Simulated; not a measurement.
C3H6F2Ge, SMILES `C=C[CH2][GeH]([F])[F]`. The species carries charge 0 and has multiplicity 1.

Z-matrix (Å, degrees):
```
C
C 1 1.489
Ge 1 1.942 2 110.6
H 1 1.093 2 112.1 3 -118.1
H 1 1.093 2 111.9 3 119.9
C 2 1.327 1 124.8 3 -106.3
H 2 1.087 1 116.0 3 71.9
F 3 1.731 1 109.0 2 -173.8
F 3 1.731 1 107.9 2 -61.1
H 3 1.531 1 119.4 2 61.8
H 6 1.086 2 121.7 1 -1.8
H 6 1.083 2 121.3 1 178.8
```

(1) What are the harmonic wavenumbers in cm⁻¹ at PBE0-D4/def2-TZVP (finite differences of forces, unscaled)? (Estimate.)

(2) Is this a minimum?

(3) Give the ideal-gas thermochemistry at 298.15 K and 1 bar (rigid rotor, harmonic oscillator; point group C1, symmetry number 1).

(4) And at 400, 500, 600, 800 and 1000 K?

(5) Rotational constants (cm⁻¹)?

## Answers

(1) Computed: 42, 72, 128, 203, 242, 266, 400, 558, 673, 698, 712, 720, 746, 820, 950, 952, 1031, 1061, 1180, 1215, 1330, 1427, 1458, 1716, 2190, 3068, 3126, 3153, 3166, 3246.

(2) Yes, all 30 modes are real.

(3) Zero-point energy 218.6 kJ/mol; H(298) − E = 242.1 kJ/mol; entropy 378.6 J/(mol·K), of which translation 171.6, rotation 117.3, vibration 89.7; G(298) − E = 129.2 kJ/mol. Modes under 100 cm⁻¹ are hindered rotations or soft bends, so the harmonic entropy is rough.

(4) 
| T (K) | H − E (kJ/mol) | S (J/mol/K) | G − E (kJ/mol) |
| --- | --- | --- | --- |
| 400 | 255.6 | 417.5 | 88.6 |
| 500 | 271.2 | 452.2 | 45.1 |
| 600 | 288.6 | 483.8 | -1.7 |
| 800 | 327.3 | 539.4 | -104.2 |
| 1000 | 370.1 | 587.1 | -216.9 |

(5) 0.165, 0.04668, 0.04083.

Wall-clock times of runs on this molecule (12 atoms): PBE0-D4/def2-TZVP relaxation, 17 s; PBE0-D4/def2-TZVP vibrational analysis, 2.4 min. They ran on one NVIDIA H100 GPU, with 3 threads (processor not recorded). Some GPUs were shared with other jobs. The program was a development build.
